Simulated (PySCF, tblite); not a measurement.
Compound: C6H10ClFSi.
Z-matrix (Å and degrees, GFN2-xTB geometry), rows numbered from 1:
```
C 
C   1  1.3194
C   2  1.4931  1  125.11
F   3  1.3858  2  110.16  1    -0.31
C   3  1.5437  2  112.02  1  -124.61
Si  5  1.9093  3   89.99  2  -103.68
C   6  1.9054  5  117.46  3  -126.86
Cl  7  1.7852  6  107.44  5   171.31
C   3  1.5451  2  111.97  1   123.93
H   1  1.0767  2  121.28  3    -0.10
H   1  1.0763  2  121.83  3   179.99
H   2  1.0813  1  121.98  3   179.99
H   5  1.0861  3  113.41  2    19.23
H   5  1.0882  3  109.68  2   139.86
H   6  1.4636  5  115.76  3   100.36
H   7  1.0864  6  112.83  5   -71.39
H   7  1.0873  6  113.92  5    53.29
H   9  1.0864  3  113.55  2   -19.51
H   9  1.0886  3  109.75  2  -140.12
```

Method: PBE0/pcSseg-1 in PySCF (dipole) on a GFN2-xTB geometry, gas phase.

Masses are those of the commonest isotopes; rigid-rotor values at the optimised geometry. The values belong to one conformer with, in the numbering `[CH2:1]=[CH:2][C@:3]1([F:4])[CH2:5][Si@@H:6]([CH2:7][Cl:8])[CH2:9]1`, C1–C2–C3–F4 0°, C5–Si6–C7–Cl8 171°, C2–C3–C5–Si6 -104°, C3–C5–Si6–C7 -127°, C5–Si6–C9–C3 12°, C2–C3–C9–Si6 104°.

(1) What are A, B and C (cm⁻¹)?

(2) Classify the top.

(3) What does the inertial defect say?

(4) Give the coordinates in the principal-axis frame, origin at the centre of mass.

(5) Where do the levels up to J = 2 lie, in MHz?

(6) Which lines would a microwave search look for?

(7) Estimate the classical rotational partition function at 25 K, 50 K and 100 K.

Results:

(1) Ia = 153.58, Ib = 1042.36, Ic = 1058.95 u·Å²; 505379 MHz·u·Å²/I gives 3291, 484.8 and 477.2 MHz, that is A = 0.10977, B = 0.01617, C = 0.01592 cm⁻¹.

(2) A near-prolate asymmetric top. Ray's parameter κ = (2B − A − C)/(A − C) = -0.995; −1 is the prolate and +1 the oblate limit.

(3) Not planar: Δ = Ic − Ia − Ib = -136.99 u·Å². For a rigid frame Δ = −2 Σ m c², so Σ m c² = 68.49 u·Å² lies off the ab plane: 15.30 from hydrogen and 53.20 from heavier atoms. The atom farthest from that plane is 2.10 Å away.

(4) The sense of each axis is arbitrary; atoms in the order of the calculation.
```tsv
atom	mass (u)	a (Å)	b (Å)	c (Å)
C1	12.000	3.903	-0.898	-0.080
C2	12.000	2.610	-0.914	0.183
C3	12.000	1.664	0.208	-0.092
F4	18.998	2.341	1.276	-0.658
C5	12.000	0.898	0.642	1.176
Si6	27.977	-0.658	-0.268	0.547
C7	12.000	-2.282	0.726	0.461
Cl8	34.969	-3.483	-0.285	-0.390
C9	12.000	0.482	-0.238	-0.981
H10	1.008	4.372	-0.039	-0.529
H11	1.008	4.538	-1.739	0.141
H12	1.008	2.128	-1.772	0.632
H13	1.008	1.376	0.325	2.099
H14	1.008	0.815	1.727	1.200
H15	1.008	-0.907	-1.584	1.137
H16	1.008	-2.696	0.944	1.441
H17	1.008	-2.201	1.654	-0.099
H18	1.008	0.675	-1.153	-1.534
H19	1.008	0.250	0.543	-1.703
```

(5) Above 0(0,0):
J = 1: 1(0,1) 962, 1(1,1) 3768, 1(1,0) 3776
J = 2: 2(0,2) 2886, 2(1,2) 5684, 2(1,1) 5707, 2(2,1) 14125, 2(2,0) 14125
Those of J = 1 are B + C, A + C and A + B.

(6) The dipole components are |μa| = 0.12 D, |μb| = 0.05 D, |μc| = 1.48 D. The squared components, which scale the intensities, stand as 0.01 : 0.00 : 1.00 (a : b : c). Some lines, for components of 0.1 D or more:

```json
{"type": "a", "branch": "R", "J(Ka,Kc)": "2(0,2) ← 1(0,1)", "MHz": "1924", "lower level (cm⁻¹)": "0.032"}
{"type": "c", "branch": "Q", "J(Ka,Kc)": "4(1,4) ← 4(0,4)", "MHz": "2772", "lower level (cm⁻¹)": "0.321"}
{"type": "c", "branch": "Q", "J(Ka,Kc)": "1(1,1) ← 1(0,1)", "MHz": "2806", "lower level (cm⁻¹)": "0.032"}
{"type": "a", "branch": "R", "J(Ka,Kc)": "3(0,3) ← 2(0,2)", "MHz": "2886", "lower level (cm⁻¹)": "0.096"}
{"type": "c", "branch": "R", "J(Ka,Kc)": "1(1,0) ← 0(0,0)", "MHz": "3776", "lower level (cm⁻¹)": "0.000"}
{"type": "a", "branch": "R", "J(Ka,Kc)": "4(2,2) ← 3(2,1)", "MHz": "3848", "lower level (cm⁻¹)": "0.567"}
{"type": "a", "branch": "R", "J(Ka,Kc)": "5(0,5) ← 4(0,4)", "MHz": "4810", "lower level (cm⁻¹)": "0.321"}
{"type": "a", "branch": "R", "J(Ka,Kc)": "5(2,4) ← 4(2,3)", "MHz": "4810", "lower level (cm⁻¹)": "0.696"}
{"type": "a", "branch": "R", "J(Ka,Kc)": "5(2,3) ← 4(2,2)", "MHz": "4811", "lower level (cm⁻¹)": "0.696"}
{"type": "a", "branch": "R", "J(Ka,Kc)": "5(1,4) ← 4(1,3)", "MHz": "4829", "lower level (cm⁻¹)": "0.416"}
{"type": "c", "branch": "R", "J(Ka,Kc)": "4(1,3) ← 3(0,3)", "MHz": "6696", "lower level (cm⁻¹)": "0.193"}
{"type": "c", "branch": "Q", "J(Ka,Kc)": "5(2,4) ← 5(1,4)", "MHz": "8372", "lower level (cm⁻¹)": "0.577"}
{"type": "c", "branch": "Q", "J(Ka,Kc)": "2(2,1) ← 2(1,1)", "MHz": "8418", "lower level (cm⁻¹)": "0.190"}
{"type": "c", "branch": "R", "J(Ka,Kc)": "2(2,0) ← 1(1,0)", "MHz": "10349", "lower level (cm⁻¹)": "0.126"}
{"type": "c", "branch": "R", "J(Ka,Kc)": "2(2,1) ← 1(1,1)", "MHz": "10357", "lower level (cm⁻¹)": "0.126"}
{"type": "c", "branch": "R", "J(Ka,Kc)": "3(2,2) ← 2(1,2)", "MHz": "11327", "lower level (cm⁻¹)": "0.190"}
{"type": "c", "branch": "R", "J(Ka,Kc)": "4(2,2) ← 3(1,2)", "MHz": "12255", "lower level (cm⁻¹)": "0.287"}
{"type": "c", "branch": "R", "J(Ka,Kc)": "4(2,3) ← 3(1,3)", "MHz": "12300", "lower level (cm⁻¹)": "0.286"}
{"type": "c", "branch": "R", "J(Ka,Kc)": "3(3,0) ← 2(2,0)", "MHz": "16934", "lower level (cm⁻¹)": "0.471"}
{"type": "c", "branch": "R", "J(Ka,Kc)": "3(3,1) ← 2(2,1)", "MHz": "16934", "lower level (cm⁻¹)": "0.471"}
{"type": "c", "branch": "R", "J(Ka,Kc)": "4(3,1) ← 3(2,1)", "MHz": "17896", "lower level (cm⁻¹)": "0.567"}
{"type": "c", "branch": "R", "J(Ka,Kc)": "5(4,1) ← 4(3,1)", "MHz": "24478", "lower level (cm⁻¹)": "1.164"}
{"type": "c", "branch": "Q", "J(Ka,Kc)": "5(5,1) ← 5(4,1)", "MHz": "25287", "lower level (cm⁻¹)": "1.981"}
{"type": "c", "branch": "R", "J(Ka,Kc)": "5(5,1) ← 4(4,1)", "MHz": "30097", "lower level (cm⁻¹)": "1.820"}
```

(7) Point group C1, symmetry number σ = 1; q = (√π/σ)·√((kT/h)³/(ABC)), k/h = 20836.6 MHz/K: 24100 at 25 K, 68300 at 50 K, 193000 at 100 K.

Its GFN2-xTB frequencies are all real (lowest 33 cm⁻¹). Constants of a rigid frame at the computed geometry: no zero-point averaging, no centrifugal distortion. Quadrupole hyperfine structure (35Cl) is left out.

Wall time with 19 atoms in the input: PBE0/pcSseg-1 NMR shielding in PySCF, 82 s, on one thread of Arm Neoverse N1. The hosts were shared with other jobs, which can slow a run.
